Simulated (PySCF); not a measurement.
## NMR parameters of Au(CO)(SiH3)

Au(CO)(SiH3), CH3AuOSi, point group C3v.

Cartesian coordinates in Å; atom numbers follow the order of the lines, from 1:
```xyz
7

Au   -0.072    0.017    0.861
C    -0.239    0.092    2.887
O    -0.330    0.142    4.011
Si    0.125   -0.052   -1.518
H     1.503    0.318   -1.980
H    -0.823    0.897   -2.189
H    -0.165   -1.415   -2.072
```

GIAO calculations in PySCF on the PBE0-D3(BJ)/def2-SVP structure: isolated species, scalar relativity only through the core potential, equivalent atoms averaged; basis pcSseg-1 (def2-TZVP on Au).

(1) Give the isotropic shieldings (ppm) with B3LYP, PBE0.

(2) And the chemical shifts, against references computed in the same way?

(3) Which part of the shielding of Si4 depends on the functional?

## Answers

(1) 
```csv
atoms,environment,B3LYP,PBE0
Si4,"silicon bonded to Au, 3 H",449.5,464.9
O3,oxygen bonded to C,-21.4,-22.1
C2,"carbon bonded to Au, O",18.9,21.3
H5/H6/H7,hydrogen on a silicon bonded to Au,28.23,28.06
HOMO–LUMO gap (eV),–,4.70,5.11
```

(2) 
| atoms | nucleus, reference | B3LYP | PBE0 |
| --- | --- | --- | --- |
| Si4 | ²⁹Si, TMS | -111.6 | -112.9 |
| O3 | ¹⁷O, H2O | 355.4 | 356.7 |
| C2 | ¹³C, TMS | 160.3 | 163.1 |
| H5/H6/H7 | ¹H, TMS | 3.16 | 3.20 |

(3) Diamagnetic: B3LYP 879, PBE0 879 ppm; paramagnetic: B3LYP -429, PBE0 -414 ppm. The diamagnetic part, set mainly by inner electrons, hardly moves; the paramagnetic part goes with low-lying magnetically allowed excitations and carries the spread.

Au is described by an effective core potential, so it has no shielding of its own here; spin–orbit effects on the atoms bonded to it, which can be large, are absent, and the values of these neighbours are rough. Unscaled 17O shifts of doubly bonded oxygen tend to come out too high, by tens of ppm or more. Experimental scales use liquid or dissolved standards, which lie at an offset from isolated H2O (liquid H2O: subtract about 36 ppm).

Wall time of the runs with 7 atoms in the input: PBE0/pcSseg-1 Au:def2-TZVP NMR shielding, 5.7 s; B3LYP/pcSseg-1 Au:def2-TZVP NMR shielding, 5.8 s. They ran on one thread (processor not recorded). This isn't a like-for-like benchmark.
